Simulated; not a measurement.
Start from `OC(=S)N[SiH3]` and change one atom or group to get `OC(=S)O[SiH3]`.

PBE0-D4/def2-TZVP geometries, multiplicity 1. Each molecule was computed in one conformer, which needn't be the lowest.

| property | `OC(=S)N[SiH3]` |
| --- | --- |
| HOMO energy (ωB97M-V/def2-TZVPP) / eV | -8.93 |
| LUMO energy (B3LYP/def2-TZVPP) / eV | -0.86 |
| size of the dipole moment (B3LYP/def2-TZVPP) / D | 2.50 |
| LUMO energy (PBE0/def2-TZVPP) / eV | -0.64 |
| size of the dipole moment (ωB97M-V/def2-TZVPP) / D | 2.58 |
| size of the dipole moment (PBE/def2-TZVPP) / D | 2.50 |

Give the same properties after the change, and the shifts. (Estimate.)

Computed: 
| property | `OC(=S)O[SiH3]` | shift |
| --- | --- | --- |
| HOMO energy (ωB97M-V/def2-TZVPP) / eV | -9.28 | -0.35 |
| LUMO energy (B3LYP/def2-TZVPP) / eV | -1.24 | -0.38 |
| size of the dipole moment (B3LYP/def2-TZVPP) / D | 0.54 | -1.96 |
| LUMO energy (PBE0/def2-TZVPP) / eV | -1.01 | -0.37 |
| size of the dipole moment (ωB97M-V/def2-TZVPP) / D | 0.59 | -1.99 |
| size of the dipole moment (PBE/def2-TZVPP) / D | 0.64 | -1.86 |

Dipoles are sizes alone; their direction can turn.

B3LYP here is the variant with VWN-RPA as its local correlation; programs differ in this.

Positive LUMOs are unbound, so they and the gaps depend on the basis.

Wall-clock times of runs on species here (9 to 10 atoms): PBE0-D4/def2-TZVPP single point (2 runs), 2.9 to 3.2 s each; wB97M-V/def2-TZVPP single point (2 runs), 11 to 12 s each; PBE0-D4/def2-TZVP relaxation (2 runs), 27 to 32 s each. They ran on 4 threads of Arm Neoverse V1. The hosts were shared, and the program was a development build.
